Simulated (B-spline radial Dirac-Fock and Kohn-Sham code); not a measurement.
**Form factor and incoherent scattering function of Pu⁸⁴⁺**

System: plutonium as Pu⁸⁴⁺, [He] 2s2 2p6.

Level of theory: relativistic Hartree-Fock (Dirac-Fock) wave functions, averaged over the configuration; a radial finite-basis atomic code. f₀ is the Fourier transform of the spherical electron density, S the Waller-Hartree incoherent function, and s = sin θ/λ. The electron scattering factor follows from the Mott-Bethe formula f_e = 0.023934 Å⁻¹·(Z − f₀)/s².

```
s (Å⁻¹)      f₀      S  f_e (Å)
      0  10.000  0.000        –
   0.05  10.000  0.001  804.187
    0.1   9.998  0.002  201.050
   0.15   9.996  0.005   89.358
    0.2   9.992  0.009   50.266
   0.25   9.988  0.014   32.172
    0.3   9.983  0.021   22.343
   0.35   9.976  0.028   16.417
    0.4   9.969  0.037   12.570
   0.45   9.961  0.046    9.933
    0.5   9.952  0.057    8.046
    0.6   9.931  0.082    5.589
    0.7   9.906  0.112    4.108
    0.8   9.877  0.146    3.146
    0.9   9.845  0.184    2.487
      1   9.809  0.226    2.015
    1.1   9.770  0.272    1.666
    1.2   9.727  0.323    1.401
    1.4   9.631  0.435    1.030
    1.6   9.522  0.562    0.790
    1.8   9.401  0.702    0.625
      2   9.267  0.855    0.507
    2.5   8.889  1.284    0.326
      3   8.455  1.763    0.227
    3.5   7.982  2.274    0.168
      4   7.482  2.800    0.129
      5   6.459  3.837    0.084
      6   5.477  4.788    0.059
```

f₀ starts at the number of electrons, 10. The sum of ⟨r²⟩ over the electrons is 0.02623 bohr². For an ion f_e diverges as s goes to zero, because of the net charge.

Values without a named source are computed, but for edge energies of neutral atoms, which are taken from tables.
